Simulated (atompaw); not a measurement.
## Logarithmic derivatives: Sn (Z = 50), PAW (atompaw)

Sn, PAW, made with atompaw 4.2.0.5 (PBEsol, scalar-relativistic). Core [Kr] 4d10, reference 5s1 5p3. Waves: 5s (bound): rc 2.25 bohr; 5s channel at -0.35 Ry: rc 2.25 bohr; 5p (bound): rc 2.15 bohr; 5p channel at 1.35 Ry: rc 2.15 bohr. Local part: bessel scheme, radius 1.95 bohr. Core correction: smooth core density matched at 1.60 bohr. Augmentation charge: besselshape compensation charge, radius 2.10 bohr; PAW radius 2.25 bohr; waves and projectors: custom rrkj gramschmidtortho.

The phase is arctan(r·u′/u) with u = r·R(r), unwrapped; energies in Ry, scanned from -3 to 5 Ry. A pole is an energy at which the radial function vanishes at the test radius. The pseudo phase is shifted by a multiple of π to meet the all-electron one at the reference energy, and phase errors are pseudo minus all-electron; the curves can meet again beyond the range given. Levels narrower than the energy grid can be missing from the lists of poles.

**Question.** For each channel, where are the poles, and over which energies does the pseudopotential scatter like the atom?

**Answer.**

```tsv
channel	radius (bohr)	reference energy (Ry)	poles, all-electron	poles, pseudo	unbroken range about the reference energy with phases within 0.05 rad	phase error 1 Ry above the reference energy (rad)
s	2.26	-0.84	1.74	1.73	below 4.2	-0.000
p	2.26	-0.32	3.32	3.29	the whole range	-0.000
```

Phases in the s channel:

```
E (Ry)  all-electron  pseudo
 -3.00         1.190   1.189
 -2.76         1.154   1.154
 -2.52         1.109   1.109
 -2.28         1.049   1.049
 -2.04         0.966   0.966
 -1.80         0.846   0.846
 -1.56         0.662   0.662
 -1.32         0.372   0.372
 -1.08        -0.047  -0.047
 -0.84        -0.500  -0.500
 -0.60        -0.845  -0.845
 -0.36        -1.067  -1.067
 -0.12        -1.210  -1.210
  0.12        -1.306  -1.307
  0.36        -1.376  -1.376
  0.60        -1.428  -1.428
  0.84        -1.469  -1.469
  1.08        -1.502  -1.503
  1.32        -1.530  -1.531
  1.56        -1.555  -1.555
  1.80        -1.576  -1.577
  2.04        -1.595  -1.597
  2.28        -1.613  -1.615
  2.52        -1.630  -1.633
  2.76        -1.647  -1.651
  3.00        -1.663  -1.669
  3.24        -1.679  -1.687
  3.48        -1.695  -1.708
  3.72        -1.713  -1.731
  3.96        -1.731  -1.758
  4.20        -1.751  -1.794
  4.44        -1.773  -1.845
  4.68        -1.798  -1.930
  4.92        -1.827  -2.120
```

The atompaw run behind this took 6.2 s on one thread (processor not recorded).
